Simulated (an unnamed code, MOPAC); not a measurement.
adamantane-like cage (HSn)3(n-butylSn)O6, neutral singlet in the gas phase. In the def2 sets core potentials replace the inner electrons of Sn.

Cartesian coordinates (Å):
```xyz
26

Sn     0.1066    -0.5961    -0.6039
Sn     0.0117    -3.0061    -3.0498
Sn    -2.3778    -0.5559    -2.9823
Sn    -2.3599    -2.9943    -0.5809
O      1.0761    -1.8194    -1.8552
O     -1.1298     0.4380    -1.7930
O     -1.1143    -1.8110     0.4211
O     -3.3941    -1.7656    -1.7646
O     -1.1886    -4.0244    -1.8253
O     -1.2057    -1.7756    -4.0405
H      0.9539    -3.9957    -4.0621
H     -3.3692     0.4367    -3.9437
H     -3.3389    -3.9786     0.4016
C      1.3004     0.6296     0.6920
C      0.4595     1.2132     1.8319
C      1.2810     2.0414     2.8308
C      1.9093     3.3027     2.2379
H      2.1124    -0.0149     1.0637
H      1.7471     1.4036     0.0511
H     -0.3443     1.8442     1.4129
H     -0.0455     0.3945     2.3703
H      0.6203     2.3226     3.6689
H      2.0691     1.4015     3.2672
H      2.4391     3.8836     3.0089
H      2.6404     3.0674     1.4479
H      1.1411     3.9583     1.7946
```
Charge 0, multiplicity 1.

All levels are single points at this geometry (B3LYP-D3(BJ)/def2-SVP); Pople sets use spherical d functions. Orbital energies aren't observables, and empty levels follow the basis.

```
level                                HOMO (eV)  LUMO (eV)  gap (eV)  dipole (D)  vertical IE, Delta-SCF (eV)
-----------------------------------  ---------  ---------  --------  ----------  ---------------------------
B3LYP-D3(BJ)/def2-SVP in unnamed         -7.64      -1.94      5.70        2.06                            –
CAM-B3LYP-D3(BJ)/def2-SVP in unnamed     -9.26      -0.67      8.59        1.92                            –
PBE-D3(BJ)/def2-SVP in unnamed           -6.26      -2.52      3.74        2.12                            –
AM1 in MOPAC                             -8.70       0.28      8.99        0.36                            –
PM3 in MOPAC                            -10.70      -1.56      9.14        1.20                            –
PM7 in MOPAC                             -9.55       1.65     11.21        0.14                            –
```

The unnamed code is a program for electronic structure.
